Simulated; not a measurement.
Values are calculated unless marked as measured or tabulated.
All-electron atom: Rn II in [Hg] 6p5 (the NIST ground configuration). Code: a radial shooting solver on a logarithmic mesh with Libxc functionals. Model: scalar-relativistic Kohn-Sham, PBE, spin-polarised, spherical densities, point nucleus; open shells are filled with parallel spins first (spin-orbit coupling, left out, can overturn this in heavy ions).

Local quantities along the radius. ELF = 1/(1 + alpha^2) is the electron localisation function; alpha = (tau - tau_W)/tau_unif compares the Pauli kinetic energy density with that of the uniform gas (summed over spins); 4 pi r^2 rho is in e/bohr. tau is taken from the large components.

r (bohr)	ELF	alpha	4 pi r^2 rho
0.0009488	1.000	0.02130	14.65
0.001307	0.999	0.02411	22.64
0.001799	0.999	0.02851	34.16
0.002498	0.999	0.03598	50.34
0.00344	0.998	0.04875	70.21
0.004775	0.995	0.07380	92.66
0.006576	0.984	0.1256	111.8
0.009129	0.940	0.2528	121.6
0.01257	0.758	0.5656	117.8
0.01731	0.425	1.164	108.5
0.02403	0.354	1.350	113.8
0.0331	0.600	0.8163	143.0
0.04595	0.743	0.5888	165.6
0.06327	0.540	0.9226	146.4
0.08714	0.358	1.338	130.9
0.121	0.654	0.7279	155.3
0.1666	0.614	0.7923	131.6
0.2312	0.300	1.529	91.40
0.3185	0.672	0.6983	108.4
0.4386	0.614	0.7929	77.25
0.6088	0.318	1.465	36.90
0.8384	0.644	0.7434	28.53
1.164	0.507	0.9861	15.53
1.603	0.383	1.270	7.356
2.225	0.681	0.6850	4.057
3.064	0.640	0.7506	1.471
4.22	0.219	1.888	0.2480
5.858	0.010	10.01	0.01423
8.067	0.000	131.3	0.0002140

On this mesh the ELF has minima near r = 0.020, 0.087, 0.23, 0.61, 1.4 bohr, which separate the shells, and maxima near 0.046 (0.74), 0.14 (0.71), 0.37 (0.72), 0.98 (0.64), 2.6 (0.72).

Self-consistent cycle (total energy in hartree, residual of the potential): 1: -23547.04799, 1e+01; 2: -23555.10729, 6e+00; 3: -23556.35248, 1e+00; 4: -23556.15469, 2e-01; 5: -23556.16350, 4e-02; 6: -23556.17161, 6e-03; 7: -23556.17170, 3e-03; 8: -23556.17169, 7e-04; 9: -23556.17168, 4e-05; 10: -23556.17168, 2e-05; 11: -23556.17168, 3e-06; 12: -23556.17168, 7e-08; 13: -23556.17168, 1e-08.

The calculation behind this needed 0.34 s of wall time on one thread of Arm Neoverse V2. The host was shared with other jobs.
